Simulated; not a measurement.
Es3+, configuration [Rn] 5f9 7p1 (not the ground configuration). Calculated with a radial shooting solver on a logarithmic mesh with Libxc functionals: scalar-relativistic Kohn-Sham, r2SCAN, spin-polarised, spherical densities, finite nucleus; open shells are filled with parallel spins first (spin-orbit coupling, left out, can overturn this in heavy ions); meta-GGA in the generalised Kohn-Sham scheme; Fermi nuclear charge, rms radius 5.85 fm (estimated from 0.836 A^(1/3) + 0.57 fm).

Normalised radial functions P(r) = r R(r), r in bohr:

r	6s down
0.0006981	0.0708
0.0009537	0.0852
0.001313	0.1015
0.001809	0.1185
0.002471	0.1340
0.003403	0.1456
0.004686	0.1478
0.006402	0.1342
0.008816	0.0959
0.01214	0.0270
0.01672	-0.0691
0.02284	-0.1664
0.03145	-0.2183
0.04332	-0.1546
0.05918	0.0403
0.0815	0.2636
0.1122	0.2594
0.1533	-0.0805
0.2111	-0.4144
0.2908	-0.1634
0.3972	0.4578
0.5471	0.4956
0.7534	-0.3335
1.029	-1.0228
1.417	-0.9432
1.952	-0.4532
2.667	-0.1178
3.672	-0.0131
5.057	-0.0005
6.909	0.0000
9.514	0.0000

6s down: eigenvalue -93.855 eV, 5 radial nodes at r = 0.0134, 0.0561, 0.145, 0.316, 0.675 bohr, <r> = 1.26 bohr, 90 % of the charge inside 1.79 bohr.

Cost: the run behind this needed 0.31 s (wall time) on one thread (processor not recorded).
